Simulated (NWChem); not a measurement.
# AlNH$_{6}$O$_{2}$; SMILES of its parts N.[OH][AlH][OH]

```xyz
10

Al     0.2989     0.0051    -0.4552
H      0.3617     0.0086    -2.0556
O      0.6170     1.5042     0.3653
H      1.4164     2.0191     0.2559
O      0.6543    -1.4875     0.3623
H      1.4799    -1.9644     0.2796
N     -1.6368    -0.0248     0.1188
H     -1.7420    -0.8595     0.6986
H     -2.3450    -0.0349    -0.6136
H     -1.7688     0.8043     0.7011
```
Atoms are numbered in this order, from 1.

Results from NWChem. Structure relaxed at the PBE0/def2-SVP level. LC-ωPBE (HJS hole) with def2-SVP; x = 1 − exp(−ω/0.25 bohr⁻¹) is a scale chosen for this fit.

```
row           x  −ε(HOMO) (eV)
--------  -----  -------------
ω = 0.05  0.181           6.32
ω = 0.10  0.330           7.05
ω = 0.25  0.632       withheld
ω = 0.35  0.753           9.60
ω = 0.60  0.909          10.80
```

Question: Fit a straight line of the last column on the one before it, predict the withheld value, and compare with the run.

Answer: 
1. Means of the 4 shown rows: x = 0.5433, y = 8.442. Slope Σ(x − x̄)(y − ȳ)/Σ(x − x̄)² = 2.171/0.3545 = 6.124; intercept 5.116.
2. The shown rows scatter about the line by 0.108 (root mean square); the largest residual is -0.13, at ω = 0.35.
3. At x = 0.632 (ω = 0.25; inside the shown range) the line gives 8.99.
4. The run gives 8.78, -0.21 from the line, 1.9 times the scatter.
